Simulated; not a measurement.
## Ligand exchange: B(CH3)(NH2)2 + H3NO → B(NH2)3 + CH4O

Species: B(CH3)(NH2)2, singlet; H3NO (hydroxylamine) `NO`, singlet; B(NH2)3, singlet; CH4O (methanol) `CO`, singlet. The partners trade CH3 for NH2: B–CH3 and O–NH2 bonds give way to B–NH2 and O–CH3.

Shapes, held fixed at every level: PBE0-D4/def2-TZVP. Flexible molecules stand in one conformer, not always the lowest. Programs: an electronic-structure code. Electronic energies: no zero-point or thermal term.

```
               level                    kind  ΔE (kJ/mol)  less CCSD(T)/CBS estimate core time (sum over the molecules)
       HF/def2-TZVPP            Hartree–Fock       -220.6                      -18.7                                  –
   PBE-D4/def2-TZVPP                     GGA       -183.2                      +18.7                               18 s
 B3LYP-D4/def2-TZVPP           global hybrid       -196.4                       +5.5                               26 s
 BHLYP-D4/def2-TZVPP           global hybrid       -208.4                       -6.5                               18 s
  PBE0-D4/def2-TZVPP           global hybrid       -193.7                       +8.2                               17 s
  wB97X-V/def2-TZVPP  range-separated hybrid       -193.9                       +8.0                               51 s
        MP2/def2-SVP     perturbation theory       -202.1                       -0.2                                  –
CCSD(T)/CBS estimate   coupled cluster or CI       -201.9                        0.0                              8 min
```

The highest level, CCSD(T)/CBS estimate, gives ΔE = -201.9 kJ/mol; the levels span -220.6 to -183.2. The column of differences is taken from that level and isn't an error. No measured value is set beside it here. The CBS estimate extrapolates MP2 from def2-TZVPP and def2-QZVPP and adds CCSD(T) − MP2 in the triple-zeta set, cores frozen. Core time is wall time times threads, on shared x86 and Arm servers, and rough.

Timing: 31 of the runs behind this (inputs of 5 to 11 atoms) needed 0.45 s to 2.3 min of wall time each (median 3.4 s), on 2 threads of AMD EPYC 7R13 (where recorded), plus one NVIDIA H100 GPU for 2 of the runs. For example: PBE-D4/def2-TZVPP single point (4 runs), 0.66 to 4.3 s each on 2 threads; PBE0-D4/def2-TZVP vibrational analysis (3 runs), 9 s to 2.3 min each on 2 threads. This isn't a like-for-like benchmark. Some hosts and some GPUs were shared, so the times are rough. The program was a development build.
